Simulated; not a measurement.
Values are calculated unless marked as measured or tabulated.
Neutral livermorium inside a hard spherical wall (all orbitals vanish at R), configuration held at [Rn] 5f14 6d10 7s2 7p4 and not refilled when levels cross. Code: a radial shooting solver on a logarithmic mesh with Libxc functionals. Model: scalar-relativistic Kohn-Sham, PBE, spin-polarised, spherical densities, finite nucleus; open shells are filled with parallel spins first (spin-orbit coupling, left out, can overturn this in heavy ions); Fermi nuclear charge, rms radius 6.12 fm (estimated from 0.836 A^(1/3) + 0.57 fm). Eigenvalues in eV for spin up, with the zero of energy where the potential of the charges vanishes at infinity; a dash marks a level that is unbound or too diffuse for the functional's potential to be trusted. A positive occupied level is held by the wall or, in an anion where self-interaction has pushed it up, behind a barrier. The pressure on the wall is -dE/dV.

[
 {"R (bohr)": "free", "E (hartree)": "-51645.1939", "kinetic (hartree)": "70715.077", "e(6p)": "-94.338", "e(6d)": "-26.434", "e(7s)": "-21.753", "e(7p)": "-5.651", "e(7d, empty)": "-", "e(6f, empty)": "-", "pressure (GPa)": "0"},
 {"R (bohr)": "15", "E (hartree)": "-51645.1939", "kinetic (hartree)": "70715.077", "e(6p)": "-94.338", "e(6d)": "-26.434", "e(7s)": "-21.753", "e(7p)": "-5.651", "e(7d, empty)": "0.774", "e(6f, empty)": "2.263", "pressure (GPa)": "< 0.0001"},
 {"R (bohr)": "12", "E (hartree)": "-51645.1938", "kinetic (hartree)": "70715.077", "e(6p)": "-94.334", "e(6d)": "-26.429", "e(7s)": "-21.749", "e(7p)": "-5.647", "e(7d, empty)": "1.073", "e(6f, empty)": "3.187", "pressure (GPa)": "0.000800"},
 {"R (bohr)": "7", "E (hartree)": "-51645.1763", "kinetic (hartree)": "70715.204", "e(6p)": "-93.689", "e(6d)": "-25.800", "e(7s)": "-21.178", "e(7p)": "-5.117", "e(7d, empty)": "3.827", "e(6f, empty)": "7.700", "pressure (GPa)": "1.01"},
 {"R (bohr)": "6", "E (hartree)": "-51645.1350", "kinetic (hartree)": "70715.446", "e(6p)": "-92.803", "e(6d)": "-24.947", "e(7s)": "-20.429", "e(7p)": "-4.316", "e(7d, empty)": "6.093", "e(6f, empty)": "9.983", "pressure (GPa)": "4.65"},
 {"R (bohr)": "5", "E (hartree)": "-51644.9898", "kinetic (hartree)": "70716.194", "e(6p)": "-90.844", "e(6d)": "-23.094", "e(7s)": "-18.826", "e(7p)": "-2.268", "e(7d, empty)": "10.922", "e(6f, empty)": "13.841", "pressure (GPa)": "24.3"},
 {"R (bohr)": "4", "E (hartree)": "-51644.4086", "kinetic (hartree)": "70718.994", "e(6p)": "-86.254", "e(6d)": "-18.881", "e(7s)": "-14.995", "e(7p)": "3.621", "e(7d, empty)": "22.854", "e(6f, empty)": "21.472", "pressure (GPa)": "165"},
 {"R (bohr)": "3.5", "E (hartree)": "-51643.5215", "kinetic (hartree)": "70723.153", "e(6p)": "-81.504", "e(6d)": "-14.583", "e(7s)": "-10.625", "e(7p)": "10.757", "e(7d, empty)": "35.781", "e(6f, empty)": "28.696", "pressure (GPa)": "507"},
 {"R (bohr)": "3", "E (hartree)": "-51641.3018", "kinetic (hartree)": "70733.212", "e(6p)": "-72.912", "e(6d)": "-6.635", "e(7s)": "-1.468", "e(7p)": "25.616", "e(7d, empty)": "60.167", "e(6f, empty)": "41.380", "pressure (GPa)": "1810"},
 {"R (bohr)": "2", "E (hartree)": "-51614.0972", "kinetic (hartree)": "70841.339", "e(6p)": "-21.916", "e(6d)": "50.279", "e(7s)": "83.852", "e(7p)": "152.28", "e(7d, empty)": "229.62", "e(6f, empty)": "125.45", "pressure (GPa)": "43900"},
 {"R (bohr)": "1.5", "E (hartree)": "-51527.1254", "kinetic (hartree)": "71146.624", "e(6p)": "77.695", "e(6d)": "178.92", "e(7s)": "305.82", "e(7p)": "439.47", "e(7d, empty)": "564.67", "e(6f, empty)": "297.24", "pressure (GPa)": "365000"}
]

Timing: 11 timed runs behind this took 0.33 to 0.39 s of wall time each (median 0.36 s), on one thread of Intel Xeon Platinum 8375C. The hosts were shared, so the times are rough.
